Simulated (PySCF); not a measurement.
**NMR parameters of Hf(C5H4SiH3)Cl3**

Hf(C5H4SiH3)Cl3, C5H7Cl3HfSi.

Bonds: Hf1-C2, Hf1-C4, Hf1-C5, Hf1-C6, Hf1-C7, Hf1-Cl15, Hf1-Cl16, Hf1-Cl17, C2-Si3, C2-C4, C2-C7, C4-C5, C5-C6, C6-C7. Si3 carries H8, H9, H10; C4 carries H11; C5 carries H12; C6 carries H13; C7 carries H14.

GIAO calculations in PySCF 2.14.0 with density-fitted response routines on the PBE0-D3(BJ)/def2-SVP structure: isolated species, scalar relativity only through the core potential, equivalent atoms averaged; basis pcSseg-1 (def2-TZVP on Hf).

Task: Give the isotropic shieldings (ppm) with B3LYP, PBE0.

Result: 
```
             atoms                             environment  B3LYP   PBE0
    Cl15/Cl16/Cl17                   chlorine bonded to Hf    540    564
               Si3                silicon bonded to C, 3 H  412.8  425.2
             C4/C7             carbon bonded to 2 C, Hf, H   48.6   54.5
             C5/C6             carbon bonded to 2 C, Hf, H   55.0   60.7
                C2            carbon bonded to 2 C, Hf, Si   58.0   64.9
           H11/H14  hydrogen on a carbon bonded to 2 C, Hf  24.48  24.25
           H12/H13  hydrogen on a carbon bonded to 2 C, Hf  24.72  24.49
         H8/H9/H10       hydrogen on a silicon bonded to C  26.91  26.69
HOMO–LUMO gap (eV)                                       –   5.68   6.09
```

Task: And the chemical shifts, against references computed in the same way?

Result: 
```csv
atoms,"nucleus, reference",B3LYP,PBE0
Cl15/Cl16/Cl17,"35Cl, HCl",391,379
Si3,"29Si, TMS",-74.9,-73.2
C4/C7,"13C, TMS",130.7,129.9
C5/C6,"13C, TMS",124.2,123.7
C2,"13C, TMS",121.2,119.5
H11/H14,"1H, TMS",6.90,7.02
H12/H13,"1H, TMS",6.66,6.78
H8/H9/H10,"1H, TMS",4.48,4.58
```

Task: Which part of the shielding of Cl15/Cl16/Cl17 depends on the functional?

Result: Diamagnetic: B3LYP 1150, PBE0 1150 ppm; paramagnetic: B3LYP -611, PBE0 -586 ppm. The diamagnetic part, set mainly by inner electrons, hardly moves; the paramagnetic part goes with low-lying magnetically allowed excitations and carries the spread.

Hf is described by an effective core potential, so it has no shielding of its own here; spin–orbit effects on the atoms bonded to it, which can be large, are absent, and the values of these neighbours are rough.

Wall times with 17 atoms in the input: B3LYP/pcSseg-1 Hf:def2-TZVP NMR shielding, 73 s; PBE0/pcSseg-1 Hf:def2-TZVP NMR shielding, 94 s. They ran on one thread of Arm Neoverse V2. Each time covers all that its run computed. The hosts were shared with other jobs, which can slow a run.
